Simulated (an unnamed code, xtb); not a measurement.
One start, two levels: Si(Me)4 (intended: SMILES C[Si](C)(C)C), every atom displaced at random, sigma 0.10 A.

```xyz
17

C      0.8113    -1.3745    -1.0368
Si     0.1509     0.1027     0.0834
C     -2.0201    -0.2525    -0.0182
C      0.5463    -0.1402     1.9058
C      0.4658     1.6433    -0.7024
H      0.4066    -2.4357    -0.6352
H      1.7303    -1.4628    -1.0905
H      0.4075    -1.4097    -1.9936
H     -2.4442     0.8303     0.5406
H     -2.0885    -0.9698     0.4756
H     -2.2868    -0.0559    -1.0035
H      0.5107    -0.9443     2.1478
H      1.7627     0.0171     1.7543
H      0.2046     0.6566     2.3419
H      1.5086     1.7373    -0.6878
H      0.3272     1.6332    -1.8523
H      0.0068     2.4250    -0.2292
```
Charge 0, spin multiplicity 1.

With GFN2-xTB (xtb) the first stationary point (minimum) lies 603.7 kJ/mol below the start; the intended bonds are there; point group Td.

Question: What does B3LYP (VWN5)/def2-TZVP, restricted in the unnamed code give from the same start?

Answer: The same connectivity: the first stationary point (minimum) lies 635.6 kJ/mol below the start; the intended bonds are there; point group Td.
Bonds (Å): C1–Si2 1.885, C1–H6 1.093, C1–H7 1.093, C1–H8 1.093, Si2–C3 1.885, Si2–C4 1.885, Si2–C5 1.885, C3–H9 1.093, C3–H10 1.093, C3–H11 1.093, C4–H12 1.093, C4–H13 1.093, C4–H14 1.093, C5–H15 1.093 (the first ones only); angles (°): Si2–C1–H6 111.3, Si2–C1–H7 111.3, Si2–C1–H8 111.3, H6–C1–H7 107.6, H6–C1–H8 107.6, H7–C1–H8 107.6, C1–Si2–C3 109.5, C1–Si2–C4 109.5, C1–Si2–C5 109.5, C3–Si2–C4 109.4, C3–Si2–C5 109.5, C4–Si2–C5 109.5, Si2–C3–H9 111.3, Si2–C3–H10 111.3 (the first ones only).  Bonds are judged by distance (1.2 times the sum of covalent radii, 1.32 for bridging hydrogen, 1.5 where pieces are held stiffly; atoms across a flat four-ring of two O, N, S or halogen bridges, and doubly bridged s-block atoms, are not joined).
